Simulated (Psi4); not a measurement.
CH3O, doublet (typed; the unrestricted solution is spin-contaminated), geometry from GFN2-xTB, with bond 5-1 at 3.0 times its length.

Here is a job for Psi4.
```
memory 2 GB

molecule mol {
0 2
  C     0.007376   -0.542581   -0.035516
  O    -0.023996    0.767211    0.026174
  H     1.056498   -0.912751    0.044622
  H    -0.435222   -0.988122    0.886279
  H    -1.435425   -1.858828   -2.710549
}

set basis 6-311g**
set reference uhf
set stability_analysis follow
set scf_type pk

energy('scf')
print_variables()
```

What is the computed total energy (HF/6-311G** in Psi4)?

-114.3343 Eh

Estimate the number of basis functions that HF/6-311G** returns for this input.

54

What is the computed dipole moment (HF/6-311G**)?

1.94 D

What <S^2> does HF/6-311G** give?

1.357

What is the computed nuclear repulsion energy (HF/6-311G**)?

31.8870 Eh

These values belong to the state on which the SCF converged, which isn't shown to be the lowest.
